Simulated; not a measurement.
The numbers below are computed, except where a source is named.
Species: the cerium ion Ce2+. Configuration: [Xe] 6p2 (not the ground configuration).

Code: a radial shooting solver on a logarithmic mesh with Libxc functionals. Model: non-relativistic Kohn-Sham, LDA (Slater exchange, Perdew-Wang correlation), spin-polarised, spherical densities, point nucleus; open shells are filled with parallel spins first (spin-orbit coupling, left out, can overturn this in heavy ions); relativity is left out, which matters for an element this heavy.

Energy parts (hartree):
| part | energy |
|---|---|
| total | -8561.8510 |
| kinetic | 8557.8887 |
| electron-nucleus | -20216.9942 |
| Hartree | 3292.4422 |
| exchange-correlation | -195.1876 |

Orbitals (lengths in bohr, moments of r in powers of bohr; <r^-3> diverges for s and p1/2; r(max) is where P^2 peaks):
orbital  occ.  eigenvalue (hartree)  <r^-3>   r(max)   <1/r>
1s up       1             -1407.210       -  0.01736   57.42
1s down     1             -1407.209       -  0.01736   57.42
2s up       1             -219.7870       -  0.09554   13.26
2s down     1             -219.7865       -  0.09554   13.26
2p up       3             -208.0198    6526  0.07448   13.28
2p down     3             -208.0190    6526  0.07448   13.28
3s up       1             -48.18239       -   0.2692   4.915
3s down     1             -48.18152       -   0.2692   4.915
3p up       3             -43.08357    1274   0.2559   4.850
3p down     3             -43.08263    1274   0.2559   4.850
3d up       5             -33.55362   212.6   0.2061   4.735
3d down     5             -33.55273   212.6   0.2061   4.735
4s up       1             -10.51941       -   0.6206   2.090
4s down     1             -10.51767       -   0.6206   2.090
4p up       3              -8.61239   278.6   0.6302   1.999
4p down     3              -8.61052   278.6   0.6302   1.999
4d up       5              -5.25729   38.79   0.6481   1.799
4d down     5              -5.25510   38.80   0.6481   1.800
5s up       1              -2.21620       -    1.402  0.8656
5s down     1              -2.21011       -    1.402  0.8663
5p up       3              -1.65983   47.52    1.515  0.7808
5p down     3              -1.65253   47.76    1.515  0.7829
5d up       0              -0.83065   4.394    1.884  0.5861
5d down     0              -0.81406   4.575    1.873  0.5967
6s up       0              -0.64922       -    3.241  0.3672
6s down     0              -0.60388       -    3.193  0.3719
6p up       2              -0.50780   8.576    3.682  0.3232
6p down     0              -0.46120   8.488    3.665  0.3207

The highest occupied level is 6p up at -13.818 eV. The configuration is held as typed, so some empty levels lie below it. The density falls to 0.001 e/bohr^3 at r = 5.18 bohr. The electron density at the nucleus is 1.381e+05 e/bohr^3. Spin moment in Bohr magnetons: 2. Summed over all electrons, <r^2> = 70.70 bohr^2, which gives a Langevin (diamagnetic) susceptibility term of -56 x 10^-6 cm^3/mol.

Time and hardware: the run behind this took 0.2 s on one thread (processor not recorded).
